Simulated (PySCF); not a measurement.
PySCF input file for C4H6BF, SMILES C=C=CB(C)F, HF/def2-TZVP. Coordinates come from a B3LYP-D3(BJ)/def2-SVP optimisation. The structure was generated by enumeration, and PubChem lists no compound with its InChIKey, so it may never have been made. The values are those of a single conformer.

```python
import numpy as np
from pyscf import gto, scf, dft, lo
from pyscf.data import radii
from pyscf.prop.polarizability import rks as pol

mol = gto.M(
    atom='''
    C     2.74180929   -0.03273266   -0.15367603
    C     1.49973568    0.18169173   -0.49612532
    C     0.23472053    0.38243870   -0.80956555
    B    -0.93135241   -0.04088552    0.13277222
    C    -2.44859321    0.20462960   -0.18155537
    F    -0.61835607   -0.62923652    1.29391380
    H     3.31021810    0.71370770    0.41146220
    H     3.24940365   -0.96644441   -0.41854475
    H     0.01337830    0.86490368   -1.77146477
    H    -3.05893145   -0.67574573    0.08074073
    H    -2.81110457    1.02973122    0.46059604
    H    -2.64703088    0.48523980   -1.22634112
    ''',
    basis='def2-TZVP',
    charge=0,
    spin=0,
    max_memory=1600,
    verbose=4,
)
mf = scf.RHF(mol).density_fit(auxbasis='def2-universal-jkfit')
mf.conv_tol = 1e-10
mf.max_cycle = 100
mf.kernel()
mf.analyze()

# [left out here: the lines that compute and print the populations, bond orders and multipoles]
```

It prints:

```
PySCF version 2.14.0

[INPUT] verbose = 4
[INPUT] num. atoms = 12
[INPUT] num. electrons = 44
[INPUT] charge = 0
[INPUT] spin (= nelec alpha-beta = 2S) = 0
[INPUT] symmetry False subgroup None
[INPUT] Mole.unit = angstrom
[INPUT] Symbol           X                Y                Z      unit          X                Y                Z       unit  Magmom
[INPUT]  1 C      2.741809290000  -0.032732660000  -0.153676030000 AA    5.181268643888  -0.061855762729  -0.290405608610 Bohr   0.0
[INPUT]  2 C      1.499735680000   0.181691730000  -0.496125320000 AA    2.834089694438   0.343347608798  -0.937540978262 Bohr   0.0
[INPUT]  3 C      0.234720530000   0.382438700000  -0.809565550000 AA    0.443557517513   0.722704402435  -1.529857169383 Bohr   0.0
[INPUT]  4 B     -0.931352410000  -0.040885520000   0.132772220000 AA   -1.760000980354  -0.077262435260   0.250903132750 Bohr   0.0
[INPUT]  5 C     -2.448593210000   0.204629600000  -0.181555370000 AA   -4.627170557370   0.386693900979  -0.343089925744 Bohr   0.0
[INPUT]  6 F     -0.618356070000  -0.629236520000   1.293913800000 AA   -1.168523619762  -1.189084690374   2.445142710795 Bohr   0.0
[INPUT]  7 H      3.310218100000   0.713707700000   0.411462200000 AA    6.255405621578   1.348712085993   0.777550868611 Bohr   0.0
[INPUT]  8 H      3.249403650000  -0.966444410000  -0.418544750000 AA    6.140482966662  -1.826315249517  -0.790934948375 Bohr   0.0
[INPUT]  9 H      0.013378300000   0.864903680000  -1.771464770000 AA    0.025281323012   1.634431079328  -3.347583254616 Bohr   0.0
[INPUT] 10 H     -3.058931450000  -0.675745730000   0.080740730000 AA   -5.780542674319  -1.276974359544   0.152577866797 Bohr   0.0
[INPUT] 11 H     -2.811104570000   1.029731220000   0.460596040000 AA   -5.312217744813   1.945909987714   0.870400369659 Bohr   0.0
[INPUT] 12 H     -2.647030880000   0.485239800000  -1.226341120000 AA   -5.002163406466   0.916970326739  -2.317448852092 Bohr   0.0

nuclear repulsion = 191.348696795354
[...]
MO #204 energy= 5.67369076108908   occ= 0
MO #205 energy= 7.42385972912588   occ= 0
MO #206 energy= 7.42488920621855   occ= 0
MO #207 energy= 7.54906654737197   occ= 0
MO #208 energy= 7.57309317613694   occ= 0
MO #209 energy= 7.65781802315967   occ= 0
MO #210 energy= 7.77994806497563   occ= 0
MO #211 energy= 7.92692537575751   occ= 0
MO #212 energy= 9.01526149321202   occ= 0
MO #213 energy= 9.11336868670746   occ= 0
MO #214 energy= 9.39315264187972   occ= 0
MO #215 energy= 9.54376153201027   occ= 0
MO #216 energy= 9.57442170415136   occ= 0
MO #217 energy= 16.3801405358132   occ= 0
MO #218 energy= 23.4048539145235   occ= 0
MO #219 energy= 23.5581114977804   occ= 0
MO #220 energy= 23.8151716789158   occ= 0
MO #221 energy= 24.5192126647049   occ= 0
MO #222 energy= 59.017969241877    occ= 0
 ** Mulliken pop on meta-lowdin orthogonal AOs  **
 ** Mulliken pop  **
pop of  0 C 1s            1.99999
pop of  0 C 2s            0.99270
pop of  0 C 3s            0.00410
pop of  0 C 4s            0.00139
pop of  0 C 5s            0.00017
pop of  0 C 2px           1.06036
pop of  0 C 2py           1.11134
pop of  0 C 2pz           1.09319
pop of  0 C 3px           0.00677
pop of  0 C 3py           0.00373
pop of  0 C 3pz           0.00587
pop of  0 C 4px           0.00146
pop of  0 C 4py           0.00091
pop of  0 C 4pz           0.00052
pop of  0 C 3dxy          0.00141
pop of  0 C 3dyz          0.00188
pop of  0 C 3dz^2         0.00154
pop of  0 C 3dxz          0.00222
pop of  0 C 3dx2-y2       0.00334
pop of  0 C 4dxy          0.00028
pop of  0 C 4dyz          0.00003
pop of  0 C 4dz^2         0.00004
pop of  0 C 4dxz          0.00014
pop of  0 C 4dx2-y2       0.00004
pop of  0 C 4f-3          0.00027
pop of  0 C 4f-2          0.00053
pop of  0 C 4f-1          0.00022
pop of  0 C 4f+0          0.00035
pop of  0 C 4f+1          0.00026
pop of  0 C 4f+2          0.00019
pop of  0 C 4f+3          0.00082
pop of  1 C 1s            1.99999
pop of  1 C 2s            0.96483
pop of  1 C 3s            0.00629
pop of  1 C 4s            0.00065
pop of  1 C 5s            0.00034
pop of  1 C 2px           1.10197
pop of  1 C 2py           0.84819
pop of  1 C 2pz           0.91994
pop of  1 C 3px           0.00466
pop of  1 C 3py           0.00468
pop of  1 C 3pz           0.00528
pop of  1 C 4px           0.00042
pop of  1 C 4py           0.00011
pop of  1 C 4pz           0.00023
pop of  1 C 3dxy          0.00202
pop of  1 C 3dyz          0.00028
pop of  1 C 3dz^2         0.00106
pop of  1 C 3dxz          0.00228
pop of  1 C 3dx2-y2       0.00276
pop of  1 C 4dxy          0.00025
pop of  1 C 4dyz          0.00003
pop of  1 C 4dz^2         0.00007
pop of  1 C 4dxz          0.00033
pop of  1 C 4dx2-y2       0.00012
pop of  1 C 4f-3          0.00064
pop of  1 C 4f-2          0.00017
pop of  1 C 4f-1          0.00004
pop of  1 C 4f+0          0.00044
pop of  1 C 4f+1          0.00067
pop of  1 C 4f+2          0.00073
pop of  1 C 4f+3          0.00133
pop of  2 C 1s            1.99999
pop of  2 C 2s            0.98790
pop of  2 C 3s            0.00322
pop of  2 C 4s            0.00143
pop of  2 C 5s            0.00017
pop of  2 C 2px           1.08407
pop of  2 C 2py           1.09632
pop of  2 C 2pz           1.12413
pop of  2 C 3px           0.00443
pop of  2 C 3py           0.00519
pop of  2 C 3pz           0.00323
pop of  2 C 4px           0.00162
pop of  2 C 4py           0.00034
pop of  2 C 4pz           0.00097
pop of  2 C 3dxy          0.00137
pop of  2 C 3dyz          0.00153
pop of  2 C 3dz^2         0.00114
pop of  2 C 3dxz          0.00171
pop of  2 C 3dx2-y2       0.00224
pop of  2 C 4dxy          0.00013
pop of  2 C 4dyz          0.00019
pop of  2 C 4dz^2         0.00038
pop of  2 C 4dxz          0.00019
pop of  2 C 4dx2-y2       0.00024
pop of  2 C 4f-3          0.00035
pop of  2 C 4f-2          0.00018
pop of  2 C 4f-1          0.00039
pop of  2 C 4f+0          0.00036
pop of  2 C 4f+1          0.00036
pop of  2 C 4f+2          0.00067
pop of  2 C 4f+3          0.00040
pop of  3 B 1s            1.99991
pop of  3 B 2s            0.72884
pop of  3 B 3s            0.00615
pop of  3 B 4s            0.00019
pop of  3 B 5s            0.00090
pop of  3 B 2px           0.81489
pop of  3 B 2py           0.32754
pop of  3 B 2pz           0.51284
pop of  3 B 3px           0.00878
pop of  3 B 3py           0.00422
pop of  3 B 3pz           0.01153
pop of  3 B 4px           0.00074
pop of  3 B 4py           0.00043
pop of  3 B 4pz           0.00129
pop of  3 B 3dxy          0.00187
pop of  3 B 3dyz          0.00189
pop of  3 B 3dz^2         0.00271
pop of  3 B 3dxz          0.00347
pop of  3 B 3dx2-y2       0.00221
pop of  3 B 4dxy          0.00027
pop of  3 B 4dyz          0.00053
pop of  3 B 4dz^2         0.00089
pop of  3 B 4dxz          0.00081
pop of  3 B 4dx2-y2       0.00050
pop of  3 B 4f-3          0.00018
pop of  3 B 4f-2          0.00044
pop of  3 B 4f-1          0.00034
pop of  3 B 4f+0          0.00051
pop of  3 B 4f+1          0.00041
pop of  3 B 4f+2          0.00049
pop of  3 B 4f+3          0.00029
pop of  4 C 1s            1.99999
pop of  4 C 2s            1.02992
pop of  4 C 3s            0.00207
pop of  4 C 4s            0.00189
pop of  4 C 5s            0.00003
pop of  4 C 2px           1.18402
pop of  4 C 2py           1.10517
pop of  4 C 2pz           1.09866
pop of  4 C 3px           0.00165
pop of  4 C 3py           0.00130
pop of  4 C 3pz           0.00266
pop of  4 C 4px           0.00048
pop of  4 C 4py           0.00043
pop of  4 C 4pz           0.00060
pop of  4 C 3dxy          0.00076
pop of  4 C 3dyz          0.00178
pop of  4 C 3dz^2         0.00209
pop of  4 C 3dxz          0.00054
pop of  4 C 3dx2-y2       0.00158
pop of  4 C 4dxy          0.00041
pop of  4 C 4dyz          0.00016
pop of  4 C 4dz^2         0.00023
pop of  4 C 4dxz          0.00037
pop of  4 C 4dx2-y2       0.00009
pop of  4 C 4f-3          0.00013
pop of  4 C 4f-2          0.00002
pop of  4 C 4f-1          0.00050
pop of  4 C 4f+0          0.00082
pop of  4 C 4f+1          0.00017
pop of  4 C 4f+2          0.00004
pop of  4 C 4f+3          0.00082
pop of  5 F 1s            1.99999
pop of  5 F 2s            1.77482
pop of  5 F 3s            0.00195
pop of  5 F 4s            0.00084
pop of  5 F 5s            0.00001
pop of  5 F 2px           1.93908
pop of  5 F 2py           1.85253
pop of  5 F 2pz           1.78267
pop of  5 F 3px           0.00494
pop of  5 F 3py           0.00051
pop of  5 F 3pz           0.00042
pop of  5 F 4px           0.00096
pop of  5 F 4py           0.00113
pop of  5 F 4pz           0.00133
pop of  5 F 3dxy          0.00043
pop of  5 F 3dyz          0.00279
pop of  5 F 3dz^2         0.00292
pop of  5 F 3dxz          0.00139
pop of  5 F 3dx2-y2       0.00044
pop of  5 F 4dxy          0.00005
pop of  5 F 4dyz          0.00035
pop of  5 F 4dz^2         0.00035
pop of  5 F 4dxz          0.00016
pop of  5 F 4dx2-y2       0.00004
pop of  5 F 4f-3          0.00001
pop of  5 F 4f-2          0.00005
pop of  5 F 4f-1          0.00014
pop of  5 F 4f+0          0.00008
pop of  5 F 4f+1          0.00007
pop of  5 F 4f+2          0.00004
pop of  5 F 4f+3          0.00001
pop of  6 H 1s            0.85134
pop of  6 H 2s            0.00628
pop of  6 H 3s            0.00223
pop of  6 H 2px           0.00047
pop of  6 H 2py           0.00062
pop of  6 H 2pz           0.00046
pop of  7 H 1s            0.85131
pop of  7 H 2s            0.00628
pop of  7 H 3s            0.00223
pop of  7 H 2px           0.00041
pop of  7 H 2py           0.00095
pop of  7 H 2pz           0.00019
pop of  8 H 1s            0.86466
pop of  8 H 2s            0.00526
pop of  8 H 3s            0.00204
pop of  8 H 2px           0.00015
pop of  8 H 2py           0.00034
pop of  8 H 2pz           0.00093
pop of  9 H 1s            0.87924
pop of  9 H 2s            0.00431
pop of  9 H 3s            0.00168
pop of  9 H 2px           0.00044
pop of  9 H 2py           0.00067
pop of  9 H 2pz           0.00006
pop of  10 H 1s           0.87519
pop of  10 H 2s           0.00396
pop of  10 H 3s           0.00161
pop of  10 H 2px          0.00026
pop of  10 H 2py          0.00059
pop of  10 H 2pz          0.00034
pop of  11 H 1s           0.89121
pop of  11 H 2s           0.00385
pop of  11 H 3s           0.00161
pop of  11 H 2px          0.00010
pop of  11 H 2py          0.00008
pop of  11 H 2pz          0.00105
 [note: PySCF takes these on meta-Lowdin orbitals]
 ** Mulliken atomic charges  **
charge of    0C =     -0.29606
charge of    1C =      0.12918
charge of    2C =     -0.32483
charge of    3B =      0.56396
charge of    4C =     -0.43936
charge of    5F =     -0.37050
charge of    6H =      0.13861
charge of    7H =      0.13864
charge of    8H =      0.12662
charge of    9H =      0.11359
charge of   10H =      0.11805
charge of   11H =      0.10211
Dipole moment(X, Y, Z, Debye):  0.30764,  0.59455, -1.14815
Mulliken charges [-0.2884  0.119  -0.4696  0.6164 -0.4444 -0.3547  0.1578  0.1578  0.1362
  0.1281  0.1273  0.1146] spin [0. 0. 0. 0. 0. 0. 0. 0. 0. 0. 0. 0.]
lowdin charges [-0.1928 -0.0058 -0.1121 -0.5818 -0.2402  0.2654  0.139   0.139   0.1648
  0.1421  0.1492  0.1331] spin [0. 0. 0. 0. 0. 0. 0. 0. 0. 0. 0. 0.]
meta_lowdin charges [-0.2961  0.1292 -0.3248  0.564  -0.4394 -0.3705  0.1386  0.1386  0.1266
  0.1136  0.118   0.1021] spin [0. 0. 0. 0. 0. 0. 0. 0. 0. 0. 0. 0.]
IAO charges [-0.3543  0.1381 -0.3982  0.6578 -0.5619 -0.3922  0.1674  0.1674  0.1563
  0.1427  0.1466  0.1304] spin [0. 0. 0. 0. 0. 0. 0. 0. 0. 0. 0. 0.]
bond order C1-C2: Mayer 1.951, Wiberg (Lowdin) 2.170
bond order C1-C3: Mayer -0.045, Wiberg (Lowdin) 0.285
bond order C2-C3: Mayer 1.796, Wiberg (Lowdin) 1.949
bond order C2-B4: Mayer 0.044, Wiberg (Lowdin) 0.345
bond order C3-B4: Mayer 1.020, Wiberg (Lowdin) 1.197
bond order C3-C5: Mayer -0.036, Wiberg (Lowdin) 0.113
bond order B4-C5: Mayer 1.041, Wiberg (Lowdin) 1.304
bond order B4-F6: Mayer 1.045, Wiberg (Lowdin) 1.961
bond order C1-H7: Mayer 0.946, Wiberg (Lowdin) 0.873
bond order C2-H7: Mayer 0.002, Wiberg (Lowdin) 0.129
bond order C1-H8: Mayer 0.946, Wiberg (Lowdin) 0.873
bond order C2-H8: Mayer 0.002, Wiberg (Lowdin) 0.129
bond order C2-H9: Mayer 0.002, Wiberg (Lowdin) 0.120
bond order C3-H9: Mayer 0.943, Wiberg (Lowdin) 0.790
bond order B4-H10: Mayer 0.015, Wiberg (Lowdin) 0.124
bond order C5-H10: Mayer 0.963, Wiberg (Lowdin) 0.865
bond order B4-H11: Mayer 0.029, Wiberg (Lowdin) 0.135
bond order C5-H11: Mayer 0.949, Wiberg (Lowdin) 0.852
bond order B4-H12: Mayer 0.005, Wiberg (Lowdin) 0.116
bond order C5-H12: Mayer 0.973, Wiberg (Lowdin) 0.875
dipole / D [ 0.3076  0.5945 -1.1481] traceless quadrupole (Buckingham) / D A [[ 6.1509 -1.4522  2.2461]
 [-1.4522 -1.0609  2.5183]
 [ 2.2461  2.5183 -5.09  ]]
ESP charges [-0.6968  0.3804 -0.7514  0.9619 -0.8057 -0.3991  0.2705  0.271   0.2331
  0.182   0.179   0.1752]
Isotropic polarizability 62.8261235601
Polarizability anisotropy 51.2633377379
```

The calculation finished and met its thresholds.

Cost: very roughly 30 core-seconds.
